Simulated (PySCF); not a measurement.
**Circular dichroism: `N=C1[C@@H](F)CCC[C@@H]1F`, C6H9F2N**

Geometry (Å), atoms numbered from 1 in this order:
```xyz
18

N    -1.8823    1.2570    1.0716
C    -1.0721    0.7702    0.2499
C    -1.3213   -0.6050   -0.3176
F    -1.3639   -0.5301   -1.7000
C    -0.1825   -1.5393    0.0917
C     1.1584   -0.9657   -0.3639
C     1.3789    0.4291    0.2116
C     0.2391    1.3569   -0.2157
F     0.4222    2.6082    0.3397
H    -1.6267    2.1747    1.4336
H    -2.2999   -0.9729    0.0063
H    -0.3447   -2.5179   -0.3626
H    -0.2066   -1.6496    1.1768
H     1.9673   -1.6246   -0.0454
H     1.1714   -0.9163   -1.4548
H     2.3269    0.8459   -0.1323
H     1.4003    0.3905    1.3040
H     0.2267    1.4951   -1.3046
```

Computed with TDDFT CAM-B3LYP/def2-SVPD circular dichroism and optical rotation, one conformer, gas phase in PySCF. Geometry: GFN2-xTB.

States above about 9.2 eV (minus the energy of the highest occupied orbital) lie near or above the ionisation threshold and depend on the basis.

Problem. Assign R or S to each stereocentre.

Solution. C3 S, C8 S.

Problem. Which excitations and rotatory strengths does the calculation give?

Solution. Rotatory strengths R in 10⁻⁴⁰ esu² cm², velocity form and length form (origin at the centre of mass); f in length form.
| state | E (eV) | λ (nm) | f | R (velocity) | R (length) | main |
| --- | --- | --- | --- | --- | --- | --- |
| 1 | 5.24 | 237 | 0.002 | -6.0 | -7.5 | HOMO→LUMO 0.92 |
| 2 | 7.69 | 161 | 0.024 | -8.4 | -7.4 | HOMO→LUMO+2 0.57, HOMO→LUMO+3 0.17 |
| 3 | 7.77 | 160 | 0.147 | -1.0 | +0.1 | HOMO−1→LUMO 0.65, HOMO−2→LUMO 0.10 |
| 4 | 8.00 | 155 | 0.004 | +1.9 | +1.7 | HOMO→LUMO+1 0.66, HOMO−2→LUMO 0.11 |
| 5 | 8.08 | 153 | 0.054 | -5.2 | -4.2 | HOMO−2→LUMO 0.45, HOMO−1→LUMO 0.12 |
| 6 | 8.42 | 147 | 0.016 | +11.3 | +11.5 | HOMO→LUMO+3 0.42, HOMO→LUMO+2 0.15 |
| 7 | 8.53 | 145 | 0.060 | +34.1 | +34.7 | HOMO→LUMO+3 0.14, HOMO−3→LUMO 0.14 |
| 8 | 8.70 | 142 | 0.007 | -1.8 | -2.0 | HOMO→LUMO+4 0.65, HOMO−1→LUMO+1 0.09 |
| 9 | 8.89 | 139 | 0.024 | -13.1 | -13.1 | HOMO−1→LUMO+1 0.72, HOMO→LUMO+4 0.08 |
| 10 | 8.97 | 138 | 0.008 | -9.6 | -8.4 | HOMO−1→LUMO+2 0.69, HOMO−1→LUMO+3 0.10 |
| 11 | 9.06 | 137 | 0.020 | -22.6 | -21.2 | HOMO−3→LUMO 0.42, HOMO−5→LUMO 0.19 |
| 12 | 9.20 | 135 | 0.006 | +22.2 | +21.6 | HOMO−4→LUMO 0.45, HOMO−5→LUMO 0.22 |
| 13 | 9.25 | 134 | 0.041 | +31.0 | +30.0 | HOMO→LUMO+6 0.35, HOMO→LUMO+10 0.12 |
| 14 | 9.31 | 133 | 0.024 | -6.1 | -6.4 | HOMO→LUMO+5 0.53, HOMO−2→LUMO+1 0.12 |
| 15 | 9.41 | 132 | 0.006 | -9.3 | -8.1 | HOMO−2→LUMO+1 0.22, HOMO−6→LUMO 0.15 |
| 16 | 9.44 | 131 | 0.022 | +15.6 | +13.9 | HOMO−2→LUMO+1 0.21, HOMO−1→LUMO+3 0.20 |

For state 3 the two forms differ in sign, so the sign of R isn't settled.

Among the states computed, the strongest CD band (largest |R|) is state 7. The largest dissymmetry factor in size, g = 4R/(D+G), with D and G the electric and magnetic dipole strengths, is +0.048 for state 12 (velocity form, f = 0.006), among bands with |R| over 0.5. The mirror image has the same energies and oscillator strengths and all R with the opposite sign.

The PySCF run behind this (18 atoms in its input) needed 83 s of wall time on 2 threads of Intel Xeon 6975P-C, with a peak memory of 1.2 GiB. The host was shared with other jobs, which can slow a run.
